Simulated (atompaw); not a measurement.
## What one change does to a pseudopotential (americium, PAW (atompaw))

atompaw 4.2.0.5 input, output lines left out:

```
Am 95
GGA-PBE scalarrelativistic loggrid 2001 logderivrange -6 5 276
7 7 6 5 0 0
7 1 0
6 2 0
5 3 7
0 0 0
c
c
c
c
c
v
v
c
c
c
c
v
v
c
c
c
v
c
c
2
3.00 2.60 2.85 2.10
n
n
y
1.4
n
custom polynom2 7 10 vanderbiltortho sinc
3 -0.5 troulliermartins
1.50
3.00
2.85
3.00
3.00
3.00
```

All-electron outer shells of the reference configuration (PBE, scalar-relativistic, ld1.x):

| shell | level (eV) | outermost node (bohr) | outermost maximum (bohr) |
| --- | --- | --- | --- |
| 5d | -111.16 | 0.41 | 0.75 |
| 6s | -50.82 | 0.73 | 1.26 |
| 6p | -22.86 | 0.83 | 1.52 |
| 7s | -3.88 | 1.66 | 3.43 |
| 5f | -2.53 | 0.41 | 0.96 |
| 6d | -1.18 | 1.01 | 2.45 |
| 7p | -0.94 | 2.15 | 5.12 |

Change: all radii scaled by about 1.25 (s 1.88, p 3.58, d 3.76 bohr); local potential troulliermartins scheme with l = 3 at -0.5 Ry, radius 3.58 bohr; augmentation sinc compensation charge, radius 3.26 bohr; PAW radius 3.76 bohr; waves and projectors: custom polynom2 7 10 vanderbiltortho; core correction smooth core density matched at 2.64 bohr.

Cutoffs: the cutoffs (Ry, on a coarse ladder) from which the occupation-weighted sum of valence levels, in a spherical-Bessel basis at the reference potential, stays within 10 and 1 mRy of its value at 400 Ry; they do not see the model core or the augmentation charge, which bear on the density cutoff.

Question: What does the change do?

Answer: The potential gets softer (25 Ry and 50 Ry → 12 Ry and 21 Ry); the bound ghosts move from f, p, s to p. A larger radius leaves more room for a smooth pseudo-wave, so fewer plane waves are needed.

```csv
quantity,base,changed
"cutoff, loose",25 Ry,12 Ry
"cutoff, tight",50 Ry,21 Ry
loose cutoff by channel (10 mRy a level),"s 18 Ry, p 10 Ry","s 10 Ry, p 6 Ry"
bound ghosts,"s, p, f",p
lowest overlap eigenvalue by channel,"s 0.26, p 0.77, d 0.87","s 0.19, p 0.81, d 0.87"
```

 A true bound ghost makes a file unfit for plane-wave use even where its test errors are small: the radial tests pick states by their node count and pass the ghost by. The cutoffs see the waves, projectors and local potential, not the compensation charge or the core.

Timing: of two timed runs behind this, the shorter took 51 s of wall time and the longer 59 s, on one thread (processor not recorded).
